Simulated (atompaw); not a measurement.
Varying the PAW (atompaw) potential for Be

Base potential:

atompaw 4.2.0.5 input, output lines left out:

```
Be 4
LDA-PW loggrid 1500 logderivrange -3 5 201
2 2 0 0 0 0
2 0 1.5
2 1 0
0 0 0
c
v
v
1
3.00 2.60 2.05 2.05
y
0.5
n
y
0.15
n
custom rrkj gramschmidtortho sinc
2 0.5 troulliermartins
2.25
2.25
3.00
3.00
```

All-electron outer shells of the reference configuration (LDA (PW92), non-relativistic, ld1.x):

```csv
shell,level (eV),outermost node (bohr),outermost maximum (bohr)
2s,-9.46,0.60,1.97
2p,-5.73,–,2.04
```

Cutoffs, loose and tight: the cutoffs (Ry, on a coarse ladder) from which the occupation-weighted sum of valence levels, in a spherical-Bessel basis at the reference potential, stays within 10 and 1 mRy of its value at 400 Ry. They see the waves, projectors and local potential, not the compensation charge or the core. A dash means not determined.

```tsv
change	outcome	cutoff, loose	cutoff, tight	bound ghosts
base	generated	6 Ry	6 Ry	none
augmentation sinc compensation charge, radius 1.60 bohr; PAW radius 3.00 bohr; waves and projectors: custom rrkj gramschmidtortho	generated, no UPF (negative core plus compensation charge)	6 Ry	6 Ry	none
local potential troulliermartins scheme with l = 2 at 0.5 Ry, radius 2.38 bohr	generated	6 Ry	6 Ry	none
augmentation gaussian compensation charge, radius 2.60 bohr; PAW radius 3.00 bohr; waves and projectors: custom rrkj gramschmidtortho	generated, no UPF (negative core plus compensation charge)	6 Ry	6 Ry	none
augmentation sinc compensation charge, radius 2.60 bohr; PAW radius 3.00 bohr; waves and projectors: custom rrkj vanderbiltortho	generated	6 Ry	6 Ry	none
wave 2s channel at 0.5 Ry: rc 2.25 bohr becomes 2s channel at -0.28 Ry: rc 2.25 bohr	generated	6 Ry	6 Ry	none
core correction smooth core density matched at 2.36 bohr	generated	6 Ry	6 Ry	none
all radii scaled by about 1.20 (s 2.70, p 3.60 bohr); local potential troulliermartins scheme with l = 2 at 0.5 Ry, radius 2.46 bohr; augmentation sinc compensation charge, radius 3.12 bohr; PAW radius 3.60 bohr; waves and projectors: custom rrkj gramschmidtortho; core correction smooth core density matched at 2.46 bohr	failed: atompaw: The overlap operator has at least one negative eigenvalue!	–	–	–
```

Problem. What comes out with this change to the base: core none, valence charge 4; reference 1s2 2s2 2p0; waves now 1s (bound): rc 0.55 bohr; 2s (bound): rc 0.95 bohr; 2p (bound): rc 3.00 bohr; 2p channel at 2.3 Ry: rc 3.00 bohr; local potential troulliermartins scheme with l = 2 at 0.5 Ry, radius 2.10 bohr; core correction none; augmentation sinc compensation charge, radius 2.65 bohr; PAW radius 3.00 bohr; waves and projectors: custom rrkj gramschmidtortho?

Solution. outcome: generated; cutoff, loose: 160 Ry; cutoff, tight: 260 Ry; bound ghosts: none.

Run times: 9 timed runs behind this (1 unconverged or failed) lasted 0.14 to 0.42 s of wall time each (median 0.34 s), on one thread (processor not recorded).
